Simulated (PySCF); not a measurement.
**Basis-set dependence of population analyses: `BN(C)C`**

C2H8BN.
Bonds: B1–N2, N2–C3, N2–C4. Hydrogens: H5, H6 on B1; H7, H8, H9 on C3; H10, H11, H12 on C4.

PBE0 throughout (PySCF), one geometry, spherical d and f functions. Geometry: PBE0-D3(BJ)/def2-SVP; no solvent, vibrations or thermal averaging. Atoms taken as equivalent share a column and are averaged.

Mulliken charges (e):

```json
{"basis": "STO-3G", "functions": "28", "B1": "+0.146", "N2": "-0.276", "C3/C4": "-0.146", "H5/H6": "-0.065", "H7 (×6)": "+0.092"}
{"basis": "6-31G", "functions": "52", "B1": "+0.222", "N2": "-0.529", "C3/C4": "-0.315", "H5/H6": "-0.061", "H7 (×6)": "+0.176"}
{"basis": "pcSseg-0", "functions": "52", "B1": "+0.197", "N2": "-0.810", "C3/C4": "-0.390", "H5/H6": "-0.006", "H7 (×6)": "+0.234"}
{"basis": "6-31G*", "functions": "72", "B1": "+0.050", "N2": "-0.298", "C3/C4": "-0.382", "H5/H6": "-0.038", "H7 (×6)": "+0.182"}
{"basis": "cc-pVDZ", "functions": "96", "B1": "-0.055", "N2": "-0.136", "C3/C4": "+0.013", "H5/H6": "-0.065", "H7 (×6)": "+0.049"}
{"basis": "def2-SVP", "functions": "96", "B1": "-0.020", "N2": "-0.269", "C3/C4": "+0.055", "H5/H6": "-0.053", "H7 (×6)": "+0.047"}
{"basis": "6-311+G(2d,p)", "functions": "156", "B1": "-0.053", "N2": "+0.153", "C3/C4": "-0.452", "H5/H6": "-0.027", "H7 (×6)": "+0.143"}
{"basis": "aug-cc-pVDZ", "functions": "164", "B1": "-1.447", "N2": "-0.200", "C3/C4": "+0.792", "H5/H6": "+0.576", "H7 (×6)": "-0.181"}
{"basis": "def2-TZVP", "functions": "172", "B1": "-0.142", "N2": "-0.014", "C3/C4": "-0.298", "H5/H6": "-0.015", "H7 (×6)": "+0.130"}
{"basis": "IGLO-III", "functions": "220", "B1": "+0.249", "N2": "-0.170", "C3/C4": "-0.322", "H5/H6": "-0.088", "H7 (×6)": "+0.123"}
{"basis": "cc-pVTZ", "functions": "232", "B1": "-0.159", "N2": "+0.022", "C3/C4": "-0.199", "H5/H6": "-0.021", "H7 (×6)": "+0.096"}
```

IAO charges (e):

```csv
basis,functions,B1,N2,C3/C4,H5/H6,H7 (×6)
STO-3G,28,-0.003,-0.190,-0.308,-0.013,+0.139
6-31G,52,-0.057,-0.179,-0.324,-0.005,+0.149
pcSseg-0,52,-0.061,-0.183,-0.303,-0.007,+0.144
6-31G*,72,-0.034,-0.194,-0.296,-0.012,+0.140
cc-pVDZ,96,-0.062,-0.179,-0.294,-0.006,+0.140
def2-SVP,96,-0.051,-0.179,-0.284,-0.011,+0.137
"6-311+G(2d,p)",156,-0.054,-0.190,-0.305,-0.007,+0.145
aug-cc-pVDZ,164,-0.060,-0.184,-0.304,-0.006,+0.144
def2-TZVP,172,-0.052,-0.191,-0.304,-0.007,+0.144
IGLO-III,220,-0.054,-0.190,-0.306,-0.006,+0.145
cc-pVTZ,232,-0.054,-0.189,-0.305,-0.007,+0.144
```

Hirshfeld charges (e):

```tsv
basis	functions	B1	N2	C3/C4	H5/H6	H7 (×6)
STO-3G	28	+0.080	-0.104	+0.027	-0.082	+0.022
6-31G	52	+0.060	-0.084	-0.043	-0.070	+0.042
pcSseg-0	52	+0.061	-0.063	-0.047	-0.075	+0.041
6-31G*	72	+0.065	-0.087	-0.044	-0.070	+0.041
cc-pVDZ	96	+0.067	-0.074	-0.053	-0.073	+0.043
def2-SVP	96	+0.069	-0.076	-0.055	-0.073	+0.044
6-311+G(2d,p)	156	+0.087	-0.112	-0.058	-0.068	+0.046
aug-cc-pVDZ	164	+0.082	-0.105	-0.065	-0.067	+0.048
def2-TZVP	172	+0.082	-0.102	-0.061	-0.069	+0.047
IGLO-III	220	+0.083	-0.105	-0.066	-0.067	+0.048
cc-pVTZ	232	+0.080	-0.095	-0.062	-0.070	+0.046
```

Some averages cover members that differ in this geometry, most widely: H7 (×6), Mulliken in aug-cc-pVDZ -0.383 to -0.081 e.

**Question.** Which scheme is steadiest as the basis changes?

**Answer.** Largest range over the bases for any column: IAO 0.06 e, Hirshfeld 0.09 e, Mulliken 1.70 e. IAO charges move least and Mulliken charges most, counted in e. Without the minimal STO-3G basis the ranges are IAO 0.04, Hirshfeld 0.05, Mulliken 1.70 e.

**Question.** How much do the charges still move between the two largest bases, IGLO-III and cc-pVTZ?

**Answer.** At most, over all atoms: Mulliken 0.409 e, IAO 0.001 e, Hirshfeld 0.010 e.

**Question.** What do the same runs give for the total energy, the frontier levels and the dipole moment?

**Answer.** 
```tsv
basis	energy (Eh)	HOMO (eV)	LUMO (eV)	μ (D)
STO-3G	-158.5006	-5.53	4.05	2.18
6-31G	-160.3989	-7.21	0.81	2.15
pcSseg-0	-160.0863	-7.46	0.58	2.31
6-31G*	-160.4405	-7.24	0.80	2.05
cc-pVDZ	-160.4499	-7.32	0.45	2.10
def2-SVP	-160.3282	-7.39	0.42	2.13
6-311+G(2d,p)	-160.4888	-7.42	-0.08	1.97
aug-cc-pVDZ	-160.4587	-7.40	-0.12	1.96
def2-TZVP	-160.5007	-7.43	0.13	1.98
IGLO-III	-160.5064	-7.42	-0.01	1.95
cc-pVTZ	-160.4985	-7.42	0.20	2.00
```

The dipole is fixed by the density alone, so its range of 0.36 D shows that the density itself changes with the basis, not only its division among atoms.

Run times: 11 timed runs behind this (inputs of 12 atoms) needed 2 to 25 s of wall time each (median 6.6 s), on one thread of Arm Neoverse V1. For example: PBE0/STO-3G NMR shielding, 2 s; PBE0/6-31G NMR shielding, 3.9 s; PBE0/def2-SVP NMR shielding, 6.4 s; PBE0/6-311+G(2d,p) NMR shielding, 15 s; PBE0/aug-cc-pVDZ NMR shielding, 19 s; PBE0/IGLO-III NMR shielding, 25 s. This isn't a like-for-like benchmark. The hosts were shared with other jobs, which can slow a run.
